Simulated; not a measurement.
Reactions of `O[SiH](O)[SiH2][SiH3]`.

Calculated with an electronic-structure code (gas phase, PBE0-D4/def2-TZVP geometries, no zero-point term in ΔE). CCSD(T)/CBS is the MP2 limit (def2-TZVPP, def2-QZVPP) plus CCSD(T) − MP2 in def2-TZVPP, frozen cores. This one scheme is used for every species. For Br, Ge outer-core shells are correlated without core-valence functions, which leaves a few kJ/mol of doubt a bond. Scalar relativity is left out up to krypton. One conformer a species, not always the lowest.

```csv
reaction,CCSD/CBS(def2) (kJ/mol),CCSD(T)/CBS(def2) (kJ/mol)
`O[SiH](O)[SiH2][SiH3]` + `N[SiH](O)Cl` → `O[SiH](O)N[SiH](O)Cl` + `[SiH3][SiH3]`,-93,-92
`O[SiH](O)[SiH2][SiH3]` + `[NH2][Al]([NH2])[OH]` → `[NH2][Al]([NH2])[O][SiH3]` + `O[SiH](O)[SiH3]`,-108,-103
`O[SiH](O)[SiH2][SiH3]` + `BCl` → `[SiH3][SiH2]BCl` + `O[SiH2]O`,8,8
`O[SiH](O)[SiH2][SiH3]` + HBr → `[SiH3][SiH2]Br` + `O[SiH2]O`,-99,-96
`O[SiH](O)[SiH2][SiH3]` + `N[SiH](Cl)Cl` → `O[SiH](O)N[SiH](Cl)Cl` + `[SiH3][SiH3]`,-89,-87
`O[SiH](O)[SiH2][SiH3]` + `[OH][GeH3]` → `O[SiH](O)[O][GeH3]` + `[SiH3][SiH3]`,-148,-143
`O[SiH](O)[SiH2][SiH3]` + `CO[CH2][AlH2]` → `CO[CH2][AlH][SiH3]` + `O[SiH](O)[SiH3]`,7,6
`O[SiH](O)[SiH2][SiH3]` + `O[SiH2][SiH2]O` → `O[SiH2][SiH2]O[SiH3]` + `O[SiH](O)[SiH3]`,-97,-93
`O[SiH](O)[SiH2][SiH3]` + `O[SiH](O)Br` → `O[SiH](Br)O[SiH3]` + `O[SiH](O)[SiH3]`,-99,-95
`O[SiH](O)[SiH2][SiH3]` + `FC[SiH3]` → `FC([SiH3])[SiH2][SiH3]` + `O[SiH2]O`,10,9
```

Largest T1 diagnostic: 0.014, for `[SiH3][SiH2]BCl`.

Wall times of runs on species here (2 to 14 atoms): PBE0-D4/def2-TZVPP single point (24 runs), 0.4 to 6.5 s each on 2 to 4 threads, plus one NVIDIA H100 GPU for 3 of the runs; PBE0-D4/def2-TZVP vibrational analysis (18 runs), 3.1 s to 4 min each on 2 to 4 threads, plus one NVIDIA H100 GPU for one of the runs. They ran on various AMD EPYC, Arm Neoverse and Intel Xeon processors (where recorded). Some hosts and some GPUs were shared, and the program was a development build.
